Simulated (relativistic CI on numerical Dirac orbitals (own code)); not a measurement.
## Level scheme of Th⁶⁴⁺

Method of calculation: Dirac-Coulomb-Breit CI, separate exchange-only KLI orbitals for each configuration, QED by a radiative potential, unscaled Slater integrals (own radial code, finite nucleus).

Configurations in the expansion (outside the closed core [Ne]): 3s2 3p6 3d8, 3s2 3p5 3d9, 3s2 3p4 3d10, 3s 3p6 3d9, 3p6 3d10, 3s 3p5 3d10, 3s2 3p6 3d7 4s, 3s2 3p6 3d7 4p, 3s2 3p4 3d9 4s, 3s2 3p6 3d7 4d, 3s2 3p4 3d9 4p, 3s2 3p5 3d8 4s, 3s2 3p6 3d7 4f, 3s2 3p4 3d9 4d, 3s2 3p5 3d8 4p, 3s 3p5 3d9 4s, 3s2 3p6 3d6 4s2, 3s 3p5 3d9 4p, 3s2 3p5 3d8 4d, 3s2 3p6 3d6 4s 4p, 3s 3p6 3d8 4s, 3s 3p5 3d9 4d, 3s2 3p5 3d8 4f, 3s2 3p6 3d7 5s, 3s2 3p6 3d6 4s 4d, 3p6 3d9 4s, 3s2 3p6 3d6 4p2, 3s2 3p6 3d7 5p, 3s2 3p5 3d7 4s2, 3s 3p6 3d8 4p, 3s2 3p6 3d6 4p 4d, 3p6 3d9 4p, 3s2 3p6 3d7 5d, 3s2 3p5 3d7 4s 4p, 3s2 3p6 3d7 5f, 3s2 3p6 3d7 5g. Levels of other configurations are missing.

The lowest level is 3s2 3p6 3d8 3F_4, with 84 % of that term; Hund's rules for 3s2 3p6 3d8 give 3F with J = 4, in agreement.

| No. | Configuration | Term | J | E (Ry) | % | Landé g |
| --- | --- | --- | --- | --- | --- | --- |
| 1 | 3s2 3p6 3d8 | 3F | 4 | 0.000 | 84 | 1.192 |
| 2 | 3s2 3p6 3d8 | 1D | 2 | 0.881 | 49 | 1.172 |
| 3 | 3s2 3p6 3d8 | 1S | 0 | 2.880 | 54 |  |
| 4 | 3s2 3p6 3d8 | 3F | 3 | 12.470 | 100 | 1.065 |
| 5 | 3s2 3p6 3d8 | 3P | 2 | 13.397 | 51 | 1.142 |
| 6 | 3s2 3p6 3d8 | 1G | 4 | 13.818 | 84 | 1.022 |
| 7 | 3s2 3p6 3d8 | 3P | 1 | 13.936 | 100 | 1.484 |
| 8 | 3s2 3p6 3d8 | 3F | 2 | 25.619 | 64 | 0.798 |
| 9 | 3s2 3p6 3d8 | 3P | 0 | 27.973 | 54 |  |
| 10 | 3s2 3p5 3d9 | 3F° | 4 | 47.378 | 100 | 1.232 |
| 11 | 3s2 3p5 3d9 | 1D° | 2 | 48.325 | 50 | 1.175 |
| 12 | 3s2 3p5 3d9 | 3D° | 3 | 49.851 | 75 | 1.237 |
| 13 | 3s2 3p5 3d9 | 1P° | 1 | 50.908 | 56 | 1.113 |
| 14 | 3s2 3p5 3d9 | 3D° | 2 | 61.276 | 54 | 1.062 |
| 15 | 3s2 3p5 3d9 | 3P° | 0 | 62.045 | 100 |  |
| 16 | 3s2 3p5 3d9 | 3P° | 1 | 62.150 | 49 | 1.013 |
| 17 | 3s2 3p5 3d9 | 3F° | 3 | 62.167 | 55 | 1.035 |
| 18 | 3s2 3p4 3d10 | 3P | 2 | 97.732 | 67 | 1.318 |
| 19 | 3s2 3p4 3d10 | 1S | 0 | 99.766 | 65 |  |
| 20 | 3s2 3p5 3d9 | 3P° | 2 | 110.608 | 48 | 1.276 |
| 21 | 3s2 3p5 3d9 | 3F° | 3 | 111.223 | 40 | 1.089 |
| 22 | 3s2 3p5 3d9 | 3F° | 2 | 121.625 | 74 | 0.747 |
| 23 | 3s2 3p5 3d9 | 3D° | 1 | 124.757 | 49 | 0.821 |
| 24 | 3s 3p6 3d9 | 3D | 3 | 134.144 | 100 | 1.315 |
| 25 | 3s 3p6 3d9 | 1D | 2 | 135.253 | 52 | 1.065 |
| 26 | 3s 3p6 3d9 | 3D | 1 | 146.925 | 100 | 0.482 |
| 27 | 3s 3p6 3d9 | 3D | 2 | 147.475 | 53 | 1.074 |
| 28 | 3s2 3p4 3d10 | 3P | 1 | 158.976 | 100 | 1.484 |
| 29 | 3s2 3p4 3d10 | 1D | 2 | 160.356 | 66 | 1.134 |
| 30 | 3s 3p5 3d10 | 3P° | 2 | 181.761 | 100 | 1.480 |
| 31 | 3s 3p5 3d10 | 1P° | 1 | 185.197 | 63 | 1.169 |
| 32 | 3d7(4F) 4s | 5F | 5 | 196.970 | 54 | 1.279 |
| 33 | 3d7(4F) 4s | 3F | 4 | 197.311 | 43 | 1.118 |
| 34 | 3d7(2P) 4s | 3P | 2 | 198.329 | 51 | 1.398 |
| 35 | 3d7(2P) 4s | 1P | 1 | 198.463 | 32 | 0.991 |
| 36 | 3d7(2D) 4s | 3D | 3 | 199.051 | 53 | 1.333 |
| 37 | 3d7(2D) 4s | 1D | 2 | 199.255 | 31 | 1.063 |
| 38 | 3d7(2G) 4p | 3F° | 4 | 206.869 | 34 | 1.253 |
| 39 | 3d7(4F) 4p | 3G° | 5 | 207.017 | 37 | 1.145 |
| 40 | 3d7(2P) 4p | 3P° | 1 | 208.167 | 30 | 1.330 |
| 41 | 3d7(2P) 4p | 3D° | 2 | 208.226 | 29 | 1.060 |
| 42 | 3d7(2D) 4p | 3P° | 2 | 208.907 | 28 | 1.289 |
| 43 | 3d7(2D) 4p | 3F° | 3 | 208.995 | 27 | 1.108 |
| 44 | 3d7(4F) 4s | 5F | 4 | 209.574 | 72 | 1.265 |
| 45 | 3d7(4F) 4s | 3F | 3 | 209.796 | 46 | 1.065 |

Energies count from the lowest computed level; ° marks odd parity. Percentages are summed over parent terms; the parents shown are those of the largest component, closed shells are left out there.

The mean weight of the leading LS term, summed over parents, in these 45 levels is 61 %, and that of the leading jj configuration (from the same eigenvectors) 99 %, so jj coupling describes them better and the LS labels are nominal.

At this charge energies of transitions that change n are usually good to better than 1 %, and those within a shell (Δn = 0) to a few per cent.

LS names give the leading component of a level, which can be under half, so a name can repeat, a term be missing and a line seem to break the LS rules.

Cost: the calculation behind this took 11 s on one thread (processor not recorded).
